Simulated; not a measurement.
All-electron atom: Te+ in [Kr] 4d9 5s2 5p3 6p1 (not the ground configuration).

All-electron calculation, Dirac Kohn-Sham, PBE, spin-unpolarised, spherical densities, finite nucleus; open shells fill j = l - 1/2 first; Fermi nuclear charge, rms radius 4.7423 fm. Program: a radial shooting solver on a logarithmic mesh with Libxc functionals.

Energy parts (hartree):
part                        energy
total                  -6794.38039
kinetic                 7185.48054
electron-nucleus      -16466.00262
Hartree                 2661.25672
exchange-correlation    -175.11503

Orbitals (lengths in bohr, moments of r in powers of bohr):
orbital,occ.,eigenvalue (hartree),<r^2>
1s1/2,2,-1162.305,0.001048
2s1/2,2,-178.9307,0.01688
2p1/2,2,-167.7025,0.01250
2p3/2,4,-157.6158,0.01379
3s1/2,2,-36.29577,0.1185
3p1/2,2,-31.67955,0.1133
3p3/2,4,-29.79860,0.1215
3d3/2,4,-21.65825,0.1029
3d5/2,6,-21.26480,0.1053
4s1/2,2,-6.84035,0.6540
4p1/2,2,-5.24539,0.7215
4p3/2,4,-4.88234,0.7724
4d3/2,4,-2.32317,1.038
4d5/2,5,-2.26666,1.062
5s1/2,2,-1.10180,4.154
5p1/2,2,-0.72829,5.559
5p3/2,1,-0.68492,5.973
5d3/2,0,-0.24126,16.09
5d5/2,0,-0.23813,16.48
6s1/2,0,-0.26256,27.04
6p1/2,1,-0.18933,38.60
6p3/2,0,-0.18352,40.46

The highest occupied level is 6p1/2 at -5.152 eV. The configuration is held as typed, so some empty levels lie below it. Summed over all electrons, <r^2> = 81.40 bohr^2, which gives a Langevin (diamagnetic) susceptibility term of -64.5 x 10^-6 cm^3/mol.

The run behind this needed 0.19 s on one thread (processor not recorded).
